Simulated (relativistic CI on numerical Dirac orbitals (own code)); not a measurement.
Rn15+: sensitivity of the levels to the model

Base calculation: Dirac-Coulomb-Breit CI, orbitals from a KLI potential per configuration, QED by a radiative potential, unscaled Slater integrals.

CI space (outside the closed core [Kr] 4d10): 4f14 5s2 5p6 5d3, 4f14 5s2 5p6 5d2 5f, 4f14 5s2 5p5 5d4, 4f14 5s2 5p6 5d2 6s, 4f14 5s2 5p6 5d2 6p, 4f14 5s2 5p6 5d2 5g, 4f14 5s 5p6 5d4, 4f14 5s2 5p5 5d3 5f, 4f14 5s2 5p6 5d 5f 6s, 4f14 5s2 5p6 5d 6s 6p, 4f14 5s2 5p6 5d2 6d, 4f14 5s2 5p5 5d3 5g, 4f14 5s 5p6 5d3 5f, 4f14 5s2 5p5 5d3 6s, 4f14 5s2 5p6 5d2 7s, 4f14 5s2 5p6 5d2 6f, 4f14 5s2 5p6 5d2 7p, 4f14 5s2 5p6 5d 5f 5g, 4f14 5s2 5p6 5d 5g 6p, 4f14 5s2 5p6 5d2 7d, 4f13 5s2 5p6 5d4, 4f14 5s2 5p6 5d2 8s, 4f14 5s2 5p6 5d2 8p, 4f14 5s2 5p6 5d 5f2, 4f14 5s2 5p6 5f3, 4f14 5s2 5p6 5f2 6s, 4f14 5s2 5p6 5f2 6p, 4f14 5s2 5p6 5f2 5g, 4f14 5s2 5p6 5d 6s2, 4f14 5s2 5p6 5f 6s2, 4f14 5s2 5p6 6s2 6p, 4f14 5s2 5p6 5g 6s2, 4f14 5s2 5p6 5d 5f 6p, 4f14 5s2 5p6 5f 6s 6p, 4f14 5s2 5p6 5f 6p2, 4f14 5s2 5p6 5f 5g 6p, 4f14 5s2 5p6 5d 6p2, 4f14 5s2 5p6 6s 6p2, 4f14 5s2 5p6 6p3, 4f14 5s2 5p6 5g 6p2, 4f14 5s2 5p6 5d 5g2, 4f14 5s2 5p6 5f 5g2, 4f14 5s2 5p6 5g2 6s, 4f14 5s2 5p6 5g2 6p, 4f14 5s2 5p6 5g3, 4f14 5p6 5d5, 4f14 5p5 5d6, 4f14 5s2 5p6 5d 5g 6s, 4f14 5s2 5p6 5f 5g 6s, 4f14 5s2 5p6 5g 6s 6p, 4f14 5s 5p6 5d2 6s2, 4f14 5s 5p6 5d 5f 6s2, 4f14 5s 5p6 5d 6s2 6p, 4f14 5s 5p6 5d 5g 6s2. Double excitations out of closed p, d and f shells are left out; levels of such configurations are missing from the list, as are those of other unlisted configurations, and high levels can miss mixing partners. These lack a partner that the ground configuration has and come out too high: 4f14 5s2 5p5 5d3 5f, 4f14 5s2 5p6 5d2 6d, 4f14 5s2 5p5 5d3 5g, 4f14 5s 5p6 5d3 5f, 4f14 5s2 5p5 5d3 6s.

The lowest level and the first level of each name with at least 55 % of one term (blank where a level has no safe partner in the second run):

| Level | Base (cm⁻¹) | Shift (cm⁻¹) |
| --- | --- | --- |
| 4f14 5s2 5p6 5d3 4F_3/2 | 0 | 0 |
| 4f14 5s2 5p6 5d3 4F_5/2 | 34397 | -34397 |
| 4f14 5s2 5p6 5d3 4P_1/2 | 52741 | -33402 |
| 4f14 5s2 5p6 5d3 4P_5/2 | 79750 | -60411 |
| 4f14 5s2 5p6 5d3 2P_1/2 | 102059 | -71136 |
| 4f14 5s2 5p6 5d3 2H_11/2 | 105493 | -75721 |
| 4f14 5s2 5p6 5d3 2D_5/2 | 108727 | -75669 |
| 4f14 5s2 5p6 5d3 2F_7/2 | 119692 | -70286 |
| 4f14 5s2 5p6 5d2 6s 4F_3/2 | 609523 |  |
| 4f14 5s2 5p6 5d2 6s 4P_1/2 | 642498 |  |
| 4f14 5s2 5p6 5d2 6s 4F_7/2 | 654223 |  |
| 4f14 5s2 5p6 5d2 6s 4P_3/2 | 670959 |  |
| 4f14 5s2 5p6 5d2 6s 4F_9/2 | 673111 |  |
| 4f14 5s2 5p6 5d2 6s 2G_7/2 | 679868 |  |

At this charge energies of transitions that change n are usually good to better than 1 %, and those within a shell (Δn = 0) to a few per cent. Terms inside the open d or f shell come out 10 to 20 % too wide with unscaled integrals. Levels and lines within the n = 5 or 6 shells can be off by up to 10 % or somewhat more, and those that change n by about 2 %, since core polarisation is missing.

**Question.** One thing was changed in a second run, which moved the levels as shown. Which?
A. non-relativistic limit
B. QED terms removed
C. configuration mixing switched off
D. valence Slater integrals scaled by 0.9
E. Breit term removed

**Answer.** A. Non-relativistic limit. Without relativity the fine structure collapses and s electrons lose their extra binding.

LS names give the leading component of a level, which can be under half, so a name can repeat, a term be missing and a line seem to break the LS rules.

Of two timed runs behind this, the shorter took 9.5 s of wall time and the longer 13 s, on one thread of AMD EPYC 7R43 (Zen 3). The hosts were shared with other jobs.
